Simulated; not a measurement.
The iron ion Fe+, 25 electrons, occupied as [Ar] 3d(3/2: 4, 5/2: 3) (not the ground configuration). All-electron calculation, Dirac Kohn-Sham, relativistic LDA (MacDonald-Vosko exchange, VWN5 correlation), spin-unpolarised, spherical densities, finite nucleus; Fermi nuclear charge, rms radius 3.7377 fm. Program: a radial shooting solver on a logarithmic mesh with Libxc functionals.

Normalised radial functions P(r) = r R(r) (large component), r in bohr:

r           3s1/2    3p3/2
0.004074   0.1147   0.0031
0.00463    0.1282   0.0040
0.005221   0.1419   0.0051
0.005934   0.1578   0.0065
0.00669    0.1739   0.0081
0.007604   0.1923   0.0104
0.008573   0.2106   0.0130
0.009744   0.2311   0.0165
0.01099    0.2510   0.0207
0.01249    0.2727   0.0261
0.01408    0.2930   0.0325
0.016      0.3140   0.0409
0.01804    0.3323   0.0506
0.0205     0.3495   0.0633
0.02312    0.3623   0.0777
0.02628    0.3710   0.0963
0.02986    0.3728   0.1187
0.03367    0.3666   0.1435
0.03827    0.3496   0.1746
0.04315    0.3220   0.2082
0.04904    0.2785   0.2491
0.05529    0.2231   0.2920
0.06284    0.1475   0.3419
0.07085    0.0613   0.3916
0.08053   -0.0453   0.4459
0.0908    -0.1562   0.4953
0.1032    -0.2808   0.5428
0.1164    -0.3964   0.5782
0.1322    -0.5086   0.6005
0.1491    -0.5927   0.6013
0.1695    -0.6470   0.5743
0.1911    -0.6534   0.5176
0.2172    -0.6024   0.4192
0.2448    -0.4946   0.2898
0.2783    -0.3156   0.1141
0.3138    -0.0947  -0.0804
0.3566     0.1815  -0.3085
0.4053     0.4748  -0.5418
0.457      0.7384  -0.7481
0.5194     0.9773  -0.9352
0.5856     1.1377  -1.0640
0.6656     1.2239  -1.1393
0.7504     1.2210  -1.1474
0.8529     1.1373  -1.0931
0.9616     1.0009  -0.9935
1.093      0.8192  -0.8515
1.232      0.6390  -0.7015
1.401      0.4584  -0.5404
1.579      0.3142  -0.4012
1.795      0.1946  -0.2748
2.024      0.1149  -0.1811
2.3        0.0597  -0.1079
2.593      0.0294  -0.0616
2.947      0.0123  -0.0309
3.323      0.0048  -0.0147
3.777      0.0015  -0.0059
4.258      0.0005  -0.0022
4.84       0.0001  -0.0007

3s1/2: eigenvalue -96.504 eV, 2 radial nodes at r = 0.0764, 0.328 bohr, <r> = 0.818 bohr, 90 % of the charge inside 1.23 bohr. 3p3/2: eigenvalue -62.728 eV, 1 radial node at r = 0.299 bohr, <r> = 0.871 bohr, 90 % of the charge inside 1.35 bohr.

Timing: the run behind this needed 0.07 s of wall time on one thread (processor not recorded).
